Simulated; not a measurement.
Several starts with the same atoms were relaxed. C2H9BN (charge -1). Multiplicity 1 throughout.

Calculation: PBE0-D3(BJ)/def2-TZVPD, restricted as run.

```
             start  first stationary point  final structure  point group  ΔE (kcal/mol)
-  ---------------  ----------------------  ---------------  -----------  -------------
A        [BH3-]CCN                 minimum       same bonds           Cs           24.0
B  [BH3-][C@H](C)N                 minimum       same bonds           C1           24.3
C        CC[BH2-]N                 minimum       same bonds           C1            8.8
D        C[BH2-]NC                 minimum       same bonds           C1           13.8
E        C[BH2-]CN                 minimum       same bonds           C1           21.9
F       C[BH-](C)N                 minimum       same bonds           C1            0.0
G      [BH3-]N(C)C                 minimum       same bonds           Cs           22.8
```

ΔE is the electronic energy of the final structure above the lowest one found. Bonds are judged by distance (1.2 times the sum of covalent radii, 1.32 for bridging hydrogen, 1.5 where pieces are held stiffly; atoms across a flat four-ring of two O, N, S or halogen bridges, and doubly bridged s-block atoms, are not joined). A few starts can't show that the lowest structure is among them. Each isomer stands in the conformation that its start led to.
